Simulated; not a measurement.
The numbers below are computed, except where a source is named.
Pa VII, 85 electrons, occupied as [Hg] 6p5. Code: a radial shooting solver on a logarithmic mesh with Libxc functionals. Model: scalar-relativistic Kohn-Sham, BLYP, spin-polarised, spherical densities, finite nucleus; open shells are filled with parallel spins first (spin-orbit coupling, left out, can overturn this in heavy ions); Fermi nuclear charge, rms radius 5.6995 fm.

Normalised radial functions P(r) = r R(r), r in bohr:

```
   r/bohr * 5d up, o 6p up, + 6p down (the largest magnitude, 1.23, reaches the edge; | marks zero, & curves that meet)
0.0007354                             &
0.0008561                             &
0.0009887                             &
 0.001142                             &
 0.001319                             &
 0.001523                             &
 0.001759                             &
 0.002048                             &
 0.002365                             &
 0.002731                             &
 0.003154                             &
 0.003642                             &
 0.004207                             &
 0.004897                             *&
 0.005656                             *&
 0.006531                             *&
 0.007543                             *&
 0.008711                             *&
  0.01006                             * &
  0.01171                             * &
  0.01353                             * &
  0.01562                             |* &
  0.01804                             |* &
  0.02083                             |*  &
  0.02426                             | * &
  0.02801                             | * &
  0.03235                             |  *&
  0.03736                             |   &
  0.04315                             |  & *
  0.04983                             | &    *
  0.05801                             &       *
    0.067                            &|        *
  0.07737                          &  |         *
  0.08936                         &   |         *
   0.1032                        &    |         *
   0.1192                        &    |       *
   0.1387                         &   |   *
   0.1602                            &*
   0.1851                       *     | &
   0.2137                   *         |    &
   0.2468               *             |      &
   0.2873              *              |       &
   0.3318                *            |    &
   0.3832                      *      |&
   0.4426                         &   |*
   0.5111                    &        |         *
   0.5903                  &          |                 *
   0.6872                   &         |                        *
   0.7936                       &     |                          *
   0.9166                             |&                        *
    1.059                             |        &            *
    1.222                             |               &*
    1.412                             |           *       &
    1.644                             |      *            &
    1.898                             |   *             &
    2.192                             | *           &
    2.532                             |*       &
    2.924                             *    &
    3.377                             *  &
    3.931                             *&
     4.54                             &
    5.243                             &
```

5d up: eigenvalue -162.33 eV, 2 radial nodes at r = 0.158, 0.435 bohr, <r> = 0.896 bohr, 90 % of the charge inside 1.30 bohr. 6p up: eigenvalue -83.030 eV, 4 radial nodes at r = 0.0603, 0.172, 0.396, 0.896 bohr, <r> = 1.68 bohr, 90 % of the charge inside 2.37 bohr. 6p down: eigenvalue -82.154 eV, 4 radial nodes at r = 0.0603, 0.172, 0.396, 0.896 bohr, <r> = 1.68 bohr, 90 % of the charge inside 2.37 bohr.

Run time: the run behind this took 0.29 s of wall time on one thread (processor not recorded).
